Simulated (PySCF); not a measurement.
C3H8F3OPSi.
Z-matrix (Å and degrees, PBE0-D3(BJ)/def2-SVP geometry), rows numbered from 1:
```
C 
P   1  1.8058
O   2  1.4930  1  115.85
C   2  1.8077  1  109.00  3  -130.77
Si  4  1.9047  2  110.93  1   160.44
C   2  1.8882  1  100.74  3   122.44
F   6  1.3320  2  110.56  1   -62.30
F   6  1.3441  2  110.71  1    56.91
F   6  1.3296  2  111.66  1   176.79
H   1  1.0989  2  111.51  3  -177.42
H   1  1.0995  2  108.34  3    61.33
H   1  1.0994  2  108.27  3   -56.37
H   4  1.1017  2  110.57  1   -75.11
H   4  1.1028  2  108.16  1    42.27
H   5  1.4878  4  109.81  2   -72.30
H   5  1.4877  4  110.72  2    50.45
H   5  1.4952  4  107.06  2   169.40
```

Method used: TDDFT CAM-B3LYP/def2-SVPD, vertical, gas phase, core orbitals frozen in the response in PySCF 2.14.0, density-fitted response routines.

Frontier orbitals with the atoms that hold most of them (Löwdin shares over 4%, at most four atoms; ? is withheld):

| orbital | ε (eV) | atoms |
| --- | --- | --- |
| LUMO+2 | 1.48 | Si5 20%, H14 9%, C4 9%, P2 8% |
| LUMO+1 | 1.28 | Si5 32%, C1 9%, H17 8%, H15 7% |
| LUMO | 0.75 | ? |
| HOMO | -9.78 | O3 65%, P2 13%, C4 10%, C1 5% |
| HOMO-1 | -9.81 | O3 60%, P2 14%, C6 8%, C1 5% |
| HOMO-2 | -11.04 | Si5 33%, H17 28%, C4 16%, H15 6% |
| HOMO-3 | -11.20 | Si5 35%, H15 29%, C4 14%, H16 8% |

(1) Which atoms hold the LUMO, and with what shares?

(2) The HOMO–LUMO gap is 10.54 eV. Where does the response calculation put the lowest singlet, and from which orbitals?

Answers

(1) Si5 (bonded to C and 3 H) 16%; C4 (bonded to P, Si and 2 H) 13%; C1 (bonded to P and 3 H) 12%; H14 (bonded to C) 9%. By element: carbon 25% or more, silicon 16%, hydrogen 9% or more.

(2) S1 is at 7.47 eV (f = 0.032), 3.07 eV below the gap, made of HOMO→LUMO (48%), HOMO→LUMO+4 (21%), HOMO→LUMO+2 (15%). 

Next come S2 at 7.54 eV (f 0.012), HOMO-1→LUMO (43%), HOMO-1→LUMO+4 (21%), HOMO-1→LUMO+2 (16%); S3 at 8.10 eV (f 0.022), HOMO→LUMO (33%), HOMO→LUMO+4 (16%), HOMO→LUMO+1 (15%); S4 at 8.16 eV (f 0.0041), HOMO→LUMO+2 (21%), HOMO-1→LUMO+2 (17%), HOMO→LUMO+7 (10%); S5 at 8.27 eV (f 0.0026), HOMO-1→LUMO (37%), HOMO-1→LUMO+2 (16%), HOMO-1→LUMO+1 (10%).

One conformer stands for the species.

Cost: the TDDFT CAM-B3LYP/def2-SVPD run behind this (17 atoms in its input) took 4.7 min on one thread of Intel Xeon 6975P-C, with a peak memory of 1.2 GiB. The host was shared with other jobs.
